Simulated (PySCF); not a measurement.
Someone meant to run PySCF with PBE/6-31G, TDA on CH7AlSi, singlet, geometry from GFN2-xTB (such geometries of metal compounds can be far from the true shape).

The PySCF input:
```python
from pyscf import gto, scf, dft, tdscf

mol = gto.Mole()
mol.atom = '''
    Al   -0.52762102    0.18455813   -0.56967117
    H    -1.67561987   -0.51044926   -1.39010234
    C    -0.30816418    2.09688296   -1.07942008
    H     0.66079778    2.34035447   -1.53534615
    H    -0.43596893    2.80916986   -0.25332080
    H    -1.07264723    2.35236674   -1.82825109
    Si    0.61038719   -1.22783734    1.03844196
    H     0.58848911   -0.73296185    2.43537053
    H     2.05193696   -1.45536289    0.78157265
    H     0.04564996   -2.59394762    1.13413552
'''
mol.basis = '6-31g'
mol.verbose = 4
mol.build()

mf = dft.RKS(mol)
mf.xc = 'pbe'
mf.kernel()
td = mf.TDA()
td.nstates = 5
td.analyze()
td.kernel()
```

The log (banner, timings and long lists left out):

```
    S. Lehtola, C. Steigemann, M. J. T. Oliveira, and M. A. L. Marques,  SoftwareX 7, 1–5 (2018)
XC functionals = pbe
    J. P. Perdew, K. Burke, and M. Ernzerhof,  Phys. Rev. Lett. 77, 3865 (1996)
    J. P. Perdew, K. Burke, and M. Ernzerhof,  Phys. Rev. Lett. 78, 1396 (1997)
    J. P. Perdew, K. Burke, and M. Ernzerhof,  Phys. Rev. Lett. 77, 3865 (1996)
    J. P. Perdew, K. Burke, and M. Ernzerhof,  Phys. Rev. Lett. 78, 1396 (1997)
radial grids:
    Treutler-Ahlrichs [JCP 102, 346 (1995); DOI:10.1063/1.469408] (M4) radial grids

becke partition: Becke, JCP 88, 2547 (1988); DOI:10.1063/1.454033
pruning grids: <function nwchem_prune>
grids dens level: 3
symmetrized grids: False
atomic radii adjust function: <function treutler_atomic_radii_adjust>
small_rho_cutoff = 0
Set gradient conv threshold to 3.16228e-05
Initial guess from minao.
tot grids = 121136
init E= -573.547962284888
  HOMO = -0.27962770315151  LUMO = -0.105261719130143  gap/eV = 4.74474
cycle= 1 E= -573.709684833781  delta_E= -0.162  |g|= 0.485  |ddm|= 2.57
  HOMO = -0.179093088857036  LUMO = -0.0911850349452752  gap/eV = 2.39210
cycle= 2 E= -573.587745149269  delta_E= 0.122  |g|= 0.771  |ddm|= 1.38
  HOMO = -0.232895471813719  LUMO = -0.0905943038241375  gap/eV = 3.87221
cycle= 3 E= -573.776874515851  delta_E= -0.189  |g|= 0.0637  |ddm|=    1
  HOMO = -0.241001251442494  LUMO = -0.0893149530848776  gap/eV = 4.12759
cycle= 4 E= -573.778630033279  delta_E= -0.00176  |g|= 0.015  |ddm|= 0.152
  HOMO = -0.240872284185075  LUMO = -0.0909951993995104  gap/eV = 4.07836
cycle= 5 E= -573.778744803752  delta_E= -0.000115  |g|= 0.00276  |ddm|= 0.0355
  HOMO = -0.240615204504481  LUMO = -0.0906692339757527  gap/eV = 4.08024
cycle= 6 E= -573.778748508975  delta_E= -3.71e-06  |g|= 0.00053  |ddm|= 0.00647
  HOMO = -0.240525400664884  LUMO = -0.0906208497182679  gap/eV = 4.07911
cycle= 7 E= -573.778748659512  delta_E= -1.51e-07  |g|= 0.00013  |ddm|= 0.00158
  HOMO = -0.240547311381022  LUMO = -0.0906390520228357  gap/eV = 4.07921
cycle= 8 E= -573.778748667097  delta_E= -7.59e-09  |g|= 1.87e-05  |ddm|= 0.000271
  HOMO = -0.240545892302222  LUMO = -0.0906373573638177  gap/eV = 4.07922
cycle= 9 E= -573.778748667273  delta_E= -1.75e-10  |g|= 4.77e-06  |ddm|= 5.19e-05
  HOMO = -0.240547233898662  LUMO = -0.0906385988815313  gap/eV = 4.07922
Extra cycle  E= -573.778748667273  delta_E= -5.68e-13  |g|= 5.28e-06  |ddm|= 2.1e-05
converged SCF energy = -573.778748667273
Traceback (most recent call last):
  File "input.py", line 25, in <module>
  File "site-packages/pyscf/tdscf/rhf.py", line 416, in analyze
TypeError: unsupported operand type(s) for *: 'NoneType' and 'float'
```

Question: Find the mistake and give the fix.

Answer: td.analyze() was called ahead of td.kernel(). The run stops with an error: `TypeError: unsupported operand type(s) for *: 'NoneType' and 'float'`. Mend: kernel first.
```diff
 td.nstates = 5
+td.kernel()
 td.analyze()
-td.kernel()
```
The mended run converges to -573.77875 Eh.
